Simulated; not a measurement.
Group IV nanocrystal family: binding per atom (eV) at several levels, gas phase, relaxed structures. Core potentials for Sn in the def2 sets, no spin–orbit coupling. Binding counts from free atoms in the multiplicity of their measured ground term, without zero-point energy. The structures are stationary points that may keep the symmetry of their start.

```
                          species    state            geometry  PBE-D4/def2-TZVP  PBE0-D4/def2-SVP  PBE0-D4/def2-TZVP
Sn21H31Br, disc, 1 of the caps Br  singlet  r2SCAN-D4/def2-SVP              2.45              2.43               2.45
                     Ge23H30, rod  singlet     PBE-D4/def2-SVP              2.94              2.94               2.94
                          Si20H28  singlet     PBE-D4/def2-SVP              3.27              3.27               3.27
                     Ge19H28, rod  singlet     PBE-D4/def2-SVP              2.88              2.88               2.88
                           C28H34  singlet     PBE-D4/def2-SVP              4.94              4.97               4.88
                          Ge20H28  singlet     PBE-D4/def2-SVP              2.91              2.91               2.91
                          Si17H24  singlet     PBE-D4/def2-SVP              3.26              3.26               3.26
```

Question: Estimate the column for PBE-D4/def2-SVP.

Answer: Sn21H31Br, disc, 1 of the caps Br 2.43; Ge23H30, rod 2.94; Si20H28 3.27; Ge19H28, rod 2.88; C28H34 5.02; Ge20H28 2.91; Si17H24 3.26.

Run times: 77 timed runs behind this (inputs of 41 to 62 atoms) needed 3.9 to 69 s of wall time each (median 17 s), on one NVIDIA H100 GPU, with 2 to 11 threads of AMD EPYC 7R13. The hosts and some GPUs were shared, so the times are rough. The program was a development build.
